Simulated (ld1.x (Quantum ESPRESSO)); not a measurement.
## Pseudopotential generation for platinum (Pt): PAW, PBEsol, scalar-relativistic.

ld1.x (Quantum ESPRESSO) 7.5 input, shortened:

```
&input
   title='Pt', zed=78., rel=1, dft='PBESOL', iswitch=3,
   config='[Xe] 4f13.5 5d9.5 6s1 6p0'
 /
 &inputp
   pseudotype=3, lpaw=.true., tm=.true., lloc=-1, rcloc=0.60,
   nlcc=.true., new_core_ps=.true.,
   which_augfun='BESSEL', rmatch_augfun=0.65
 /
8
6S  1  0   1.00   0.00  1.65  2.15  0.0
6S  1  0   0.00   1.50  1.65  2.15  0.0
6P  2  1   0.00   0.00  2.30  2.80  0.0
6P  2  1   0.00   4.80  2.30  2.80  0.0
5D  3  2   9.50   0.00  1.45  1.80  0.0
5D  3  2   0.00   1.55  1.45  1.80  0.0
4F  4  3  13.50   0.00  0.65  0.70  0.0
4F  4  3   0.00  -2.70  0.65  0.70  0.0
 &test
   configts(1)='4f13.5 5d9.5 6s1 6p0'
 /
```

All-electron outer shells of the reference configuration (PBEsol, scalar-relativistic, ld1.x):

```
shell  level (eV)  outermost node (bohr)  outermost maximum (bohr)
   5s     -103.78                   0.49                      0.87
   4f      -75.47                      –                      0.38
   5p      -57.36                   0.52                      0.97
   5d       -6.58                   0.57                      1.24
   6s       -5.67                   1.13                      2.35
   6p       -0.74                   1.35                      3.60
```

**Question.** Estimate the cutoffs (Ry, on a coarse ladder) from which the occupation-weighted sum of valence levels, in a spherical-Bessel basis at the reference potential, stays within 10 and 1 mRy of its value at 400 Ry.

**Answer.** over 300 Ry and over 300 Ry.

**Question.** What does a ghost test show?

**Answer.** Ghost states, extra bound levels that the all-electron valence spectrum of the same l lacks: s at -2407.8 eV, p at -1413.6 eV, s at -505.2 eV, p at -68.8 eV, d at -45.5 eV. A true bound ghost makes a file unfit for plane-wave use.

**Question.** Is the overlap operator S = 1 + Σ q|β⟩⟨β| positive definite (Bessel basis up to 400 Ry)?

**Answer.** Yes: its lowest eigenvalue is 0.14 (s channel).

**Question.** Which valence shell sets the plane-wave cutoff?

**Answer.** 4f: its level needs over 300 Ry to come within 1 mRy, against 35 Ry for 5d.

Its largest configuration-test error is -305 meV (4f14 5d8 6s1 6p0). 1 of 7 tests not solved or not reliable. Not counted: 4f13 5d10 6s0 6p0 (solver errors, printed error -758 eV).

Time and hardware: the run behind this needed 2.9 s (wall time) on one thread (processor not recorded).
